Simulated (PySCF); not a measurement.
Job file and geometry (Å, from GFN2-xTB) of an NMR shielding run on `C(C[Si@@H](C#C)[SeH])[SiH2]F`, C₄H₉FSeSi₂, PySCF, GIAO PBE0/pcSseg-1 NMR shielding, non-relativistic, gas phase; density fitting, a coarse starting grid and PySCF grid level 2 are the driver's defaults:

```
$ OMP_NUM_THREADS=1 python probes_run.py task.json out

{"job": {"kind": "nmr", "xc": "PBE0", "basis": "pcSseg-1"}, "charge": 0, "multiplicity": 1}
C     -1.752915     2.694270     2.509957
C     -1.534364     1.688864     1.888050
Si    -1.254623     0.153395     0.895157
Se    -2.679702     0.187426    -0.925039
C      0.508653     0.087343     0.178425
C      0.678460    -1.085213    -0.787965
Si     2.401703    -1.161359    -1.577392
F      2.462791    -2.495968    -2.479697
H     -1.932637     3.571838     3.062327
H     -1.583577    -1.019268     1.713671
H     -3.766262     0.801423    -0.225716
H      1.229589     0.003864     0.992138
H      0.730563     1.022064    -0.339942
H      0.475952    -2.020301    -0.258724
H     -0.080493    -1.010928    -1.575737
H      3.446952    -1.343010    -0.579231
H      2.642912    -0.062410    -2.500193
```

**Question.** Write the output of this run.

**Answer.** 
```
coarse grid: 68424 points
cycle   1  E = -3237.0313715682  dE = -3.718e-01  |g| = 9.276e-01  |ddm| = 3.925e+00
cycle   2  E = -3236.9853320877  dE =  4.604e-02  |g| = 9.601e-01  |ddm| = 1.332e+00
cycle   3  E = -3237.1264657037  dE = -1.411e-01  |g| = 2.128e-01  |ddm| = 8.233e-01
cycle   4  E = -3237.1321535921  dE = -5.688e-03  |g| = 5.982e-02  |ddm| = 1.506e-01
cycle   5  E = -3237.1326977807  dE = -5.442e-04  |g| = 3.322e-02  |ddm| = 6.492e-02
cycle   6  E = -3237.1329657938  dE = -2.680e-04  |g| = 6.777e-03  |ddm| = 2.427e-02
cycle   7  E = -3237.1329765221  dE = -1.073e-05  |g| = 1.446e-03  |ddm| = 6.524e-03
cycle   8  E = -3237.1329769762  dE = -4.540e-07  |g| = 4.612e-04  |ddm| = 1.612e-03
final grid: 141712 points
cycle   9  E = -3237.1329873960  dE = -3.272e-08  |g| = 5.863e-04  |ddm| = 2.316e-03
cycle  10  E = -3237.1329872710  dE =  1.250e-07  |g| = 8.935e-04  |ddm| = 1.428e-03
cycle  11  E = -3237.1329874843  dE = -2.133e-07  |g| = 2.056e-04  |ddm| = 8.521e-04
cycle  12  E = -3237.1329874949  dE = -1.060e-08  |g| = 1.943e-05  |ddm| = 1.484e-04
cycle  13  E = -3237.1329874950  dE = -1.069e-10  |g| = 4.932e-06  |ddm| = 2.250e-05
converged SCF energy = -3237.1329874950

GIAO shielding tensors (ppm)
atom      isotropic    diamagn.    paramagn.     s11        s22        s33       span
  0 C       80.900     260.660    -179.760      0.782      4.078    237.840    237.058
  1 C       97.832     259.052    -161.220     -3.910      4.882    292.524    296.433
  2 Si     373.846     878.856    -505.010    335.726    373.808    412.004     76.278
  3 Se    2193.748    3001.598    -807.849   1991.100   2052.737   2537.408    546.308
  4 C      178.521     255.481     -76.960    174.338    176.721    184.505     10.167
  5 C      176.702     253.505     -76.804    165.846    174.189    190.070     24.224
  6 Si     342.550     875.551    -533.000    297.870    330.048    399.733    101.863
  7 F      390.200     463.341     -73.141    368.525    374.388    427.688     59.164
  8 H       29.530      33.071      -3.541     24.475     24.650     39.465     14.990
  9 H       26.272      27.711      -1.439     22.961     23.723     32.133      9.171
 10 H       31.389      29.120       2.268     21.262     25.715     47.188     25.926
 11 H       30.881      33.018      -2.137     24.983     30.089     37.571     12.588
 12 H       31.012      33.733      -2.721     26.372     30.289     36.374     10.003
 13 H       30.754      31.414      -0.661     25.721     29.973     36.567     10.847
 14 H       30.665      32.360      -1.696     23.381     32.724     35.888     12.507
 15 H       26.614      28.171      -1.557     22.794     25.858     31.191      8.398
 16 H       26.586      28.330      -1.744     23.013     25.820     30.925      7.912
```

Relativistic effects, spin–orbit coupling among them, are left out; they matter for Se and for the light atoms bonded to it.

Size and cost of the density-fitted run: 219 basis functions, 90 s wall time on 1 thread of an Arm Neoverse N1, shared host; peak memory 0.93 GiB.
